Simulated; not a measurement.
Final energies of TeCl (Cl[Te]) in kcal/mol relative to the state "doublet", each level at its own relaxed geometry (unnamed code in def2-TZVP with def2 ECPs; correlated levels with the program's default frozen cores; the program runs unrestricted). An optimiser finds the nearest stationary point, so a lower structure may exist.

The multiplicity alone is fixed; the levels may sit in different spatial states of the open shells.

CCSD(T) started from a stationary point reached with PBE0/def2-TZVP with def2 ECPs, and so inherits that basin.

The structure taken as zero, at frozen-core CCSD(T)/def2-TZVP with def2 ECPs:

```xyz
2

Te    -0.6808    -0.6819    -0.6508
Cl     0.6808     0.6819     0.6508
```
Charge 0, spin multiplicity 2.

| state | ends at CCSD(T) as | PBE | r2SCAN | B3LYP (VWN5) | PBE0 | CCSD(T) |
|---|---|---|---|---|---|---|
| quartet | bonds of the start (C∞v) | 26.3 | 25.3 | 28.4 | 28.5 | 29.4 |
| doublet | bonds of the start (C∞v) | 0.0 | 0.0 | 0.0 | 0.0 | 0.0 |

Frozen orbitals beyond the core potentials: 9. Spin–orbit coupling is left out, which matters for heavy atoms.
